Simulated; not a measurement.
Species: Lr4+. Configuration: [Rn] 5f13. Calculated with a radial shooting solver on a logarithmic mesh with Libxc functionals: scalar-relativistic Kohn-Sham, BLYP, spin-polarised, spherical densities, finite nucleus; open shells are filled with parallel spins first (spin-orbit coupling, left out, can overturn this in heavy ions); Fermi nuclear charge, rms radius 5.95 fm (estimated from 0.836 A^(1/3) + 0.57 fm).

Local quantities along the radius. ELF = 1/(1 + alpha^2) is the electron localisation function; alpha = (tau - tau_W)/tau_unif compares the Pauli kinetic energy density with that of the uniform gas (summed over spins); s = |grad rho|/(2 (3 pi^2)^(1/3) rho^(4/3)) is the reduced gradient. tau is taken from the large components.

r (bohr)	ELF	alpha	s
0.001007	1.000	0.01934	0.9501
0.001343	0.999	0.02380	0.8463
0.001792	0.999	0.03061	0.7715
0.002409	0.998	0.04200	0.7222
0.003213	0.996	0.06138	0.6994
0.004285	0.990	0.09796	0.7006
0.005761	0.970	0.1767	0.7248
0.007684	0.891	0.3494	0.7597
0.01025	0.656	0.7245	0.7630
0.01378	0.378	1.283	0.6342
0.01838	0.366	1.316	0.3925
0.02451	0.591	0.8326	0.2830
0.03295	0.748	0.5812	0.3515
0.04395	0.646	0.7403	0.4631
0.05862	0.371	1.302	0.4055
0.07882	0.480	1.042	0.2001
0.1051	0.698	0.6576	0.2918
0.1402	0.489	1.023	0.4344
0.1885	0.378	1.284	0.1948
0.2514	0.695	0.6624	0.2482
0.3353	0.554	0.8970	0.5078
0.4473	0.306	1.505	0.3414
0.6013	0.632	0.7636	0.2779
0.802	0.538	0.9269	0.4469
1.07	0.468	1.066	0.5091
1.438	0.536	0.9309	0.7191
1.918	0.390	1.250	1.349
2.558	0.088	3.213	3.140
3.44	0.003	18.40	10.20
4.588	0.000	269.7	48.68

On this mesh the ELF has minima near r = 0.016, 0.068, 0.16, 0.45, 1.1 bohr, which separate the shells, and maxima near 0.033 (0.75), 0.11 (0.70), 0.25 (0.70), 0.60 (0.63), 1.4 (0.54).

The run behind this took 0.38 s of wall time on one thread (processor not recorded).
